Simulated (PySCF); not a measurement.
# Computed vibrations of [La(Cp)]2+

[La(Cp)]2+ (singlet). PySCF 2.14.0, RKS PBE0, La def2-SVP with ECP46, C def2-SVP, H def2-SVP; non-relativistic Hamiltonian with scalar-relativistic core potentials where named; density fitting; no spin-orbit coupling. Central differences of gradients.

```xyz
11

La    0.0000    0.0000   -0.7558
C     1.2093    0.0000    1.6096
C     0.3737    1.1501    1.6096
C    -0.9783    0.7108    1.6096
C    -0.9783   -0.7108    1.6096
C     0.3737   -1.1501    1.6096
H     2.3027    0.0000    1.6676
H     0.7116    2.1900    1.6676
H    -1.8629    1.3535    1.6676
H    -1.8630   -1.3535    1.6676
H     0.7116   -2.1900    1.6676
```

Run from Python with OMP_NUM_THREADS=2. Where DIIS fails, smearing, a level shift and second-order steps follow.
It took 3 min on 2 threads of Intel(R) Xeon(R) Platinum 8259CL CPU @ 2.50GHz (Skylake/Cascade Lake), on a shared host.

(1) What are the harmonic wavenumbers and infrared intensities?

(2) Is this a minimum?

## Answers

(1) Modes are labelled in C5v; negative numbers are unstable modes, those under 60 cm⁻¹ near the noise; a finer grid moves soft modes by up to 10 cm⁻¹.
| cm⁻¹ | km/mol | symmetry |
| --- | --- | --- |
| 267 | 0.5 | e1 |
| 267 | 0.5 | e1 |
| 327 | 5.3 | a1 |
| 577 | 0.0 | e2 |
| 577 | 0.0 | e2 |
| 841 | 0.0 | e2 |
| 841 | 0.0 | e2 |
| 865 | 124.7 | a1 |
| 892 | 6.0 | e1 |
| 892 | 6.0 | e1 |
| 957 | 0.0 | e2 |
| 957 | 0.0 | e2 |
| 1036 | 17.9 | e1 |
| 1036 | 17.9 | e1 |
| 1082 | 0.0 | e2 |
| 1082 | 0.0 | e2 |
| 1157 | 6.5 | a1 |
| 1274 | 0.0 | a2 |
| 1430 | 0.0 | e2 |
| 1430 | 0.0 | e2 |
| 1477 | 23.8 | e1 |
| 1477 | 23.8 | e1 |
| 3215 | 0.0 | e2 |
| 3215 | 0.0 | e2 |
| 3226 | 74.4 | e1 |
| 3226 | 74.4 | e1 |
| 3236 | 10.3 | a1 |

(2) Yes. Ideal gas at 298.15 K and 1 bar: S = 306.7 J/(mol K), Cp = 87.1 J/(mol K), H − H(0 K) = 15.8 kJ/mol (rigid rotor, harmonic modes, spin degeneracy alone).
